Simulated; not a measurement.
Species: the mercury ion Hg3+. Configuration: [Xe] 4f14 5d8.5 6s0.5 (fractional occupations, a model configuration). Method: Dirac Kohn-Sham, XLYP, spin-unpolarised, spherical densities, finite nucleus; open shells fill j = l - 1/2 first; Fermi nuclear charge, rms radius 5.4648 fm; computed with a radial shooting solver on a logarithmic mesh with Libxc functionals.

Unscreened Slater integrals over Kohn-Sham orbitals (cm^-1). Large and small components are both included.

integral          value
F0(6s1/2,6s1/2)   88732
F0(6s1/2,5d5/2)  103430
G2(6s1/2,5d5/2)   24684
F0(6s1/2,5d3/2)  104120
G2(6s1/2,5d3/2)   22783
F0(6s1/2,5p3/2)  108430
G1(6s1/2,5p3/2)  9692.6
F0(5d5/2,5d5/2)  141950
F2(5d5/2,5d5/2)   74153
F4(5d5/2,5d5/2)   49360
F0(5d5/2,5d3/2)  144200
F2(5d5/2,5d3/2)   75277
G2(5d5/2,5d3/2)   75168
G4(5d5/2,5d3/2)   50062
F0(5d5/2,5p3/2)  159370
F2(5d5/2,5p3/2)   80261
G1(5d5/2,5p3/2)   97982
G3(5d5/2,5p3/2)   60821
F0(5d3/2,5d3/2)  146570
F2(5d3/2,5d3/2)   76595
F0(5d3/2,5p3/2)  162720
F2(5d3/2,5p3/2)   83000
G1(5d3/2,5p3/2)  102870
G3(5d3/2,5p3/2)   63873
F0(5p3/2,5p3/2)  186430
F2(5p3/2,5p3/2)  100520

The run behind this needed 0.23 s of wall time on one thread (processor not recorded).
